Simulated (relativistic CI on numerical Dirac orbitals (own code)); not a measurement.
Slater and spin-orbit integrals, Sg XV

These numbers are calculated, not measured: Dirac-Coulomb-Breit CI, separate exchange-only KLI orbitals for each configuration, a model potential for QED, unscaled Slater integrals (own radial code, finite nucleus).

Slater integrals F^k, G^k are unscaled and averaged over j, outside the closed core [Xe] 4f14 5d10 6p6; ζ comes from projecting the Hamiltonian with its Breit term on Σ l·s of the shell.

- 5f⁶6s²: F^2(5f,5f) = 137100, F^4(5f,5f) = 92371, F^6(5f,5f) = 69045, ζ(5f) = 10630 cm⁻¹; <r>(5f) = 0.745, <r^2>(5f) = 0.6356 (bohr units).
- 5f⁸: F^2(5f,5f) = 135630, F^4(5f,5f) = 91289, F^6(5f,5f) = 68191, ζ(5f) = 10327 cm⁻¹; <r>(5f) = 0.753, <r^2>(5f) = 0.6498 (bohr units).
- 5f⁷6s: F^2(5f,5f) = 136370, F^4(5f,5f) = 91831, F^6(5f,5f) = 68619, ζ(5f) = 10478, G^3(5f,6s) = 56528 cm⁻¹; <r>(5f) = 0.749, <r^2>(5f) = 0.6426, <r>(6s) = 0.9785, <r^2>(6s) = 1.062 (bohr units).

Averages of the first 7 configurations, taken without configuration mixing, which lowers the lowest level and can move excited configurations by several eV; other configurations of the list can lie among them:

| Configuration | Parity | States | Average energy above the lowest level (eV) |
| --- | --- | --- | --- |
| 5f⁶6s² | even | 3003 | 21.7 |
| 5f⁸ | even | 3003 | 117.4 |
| 5f⁷6s | odd | 6864 | 68.5 |
| 5f⁵6s²7s | odd | 4004 | 146.1 |
| 5f⁴6s²7s² | even | 1001 | 279.1 |
| 5f⁵6s²8s | odd | 4004 | 213.3 |
| 5f⁶7s² | even | 3003 | 364.8 |

The run behind this took 1.6 s of wall time on one thread (processor not recorded).
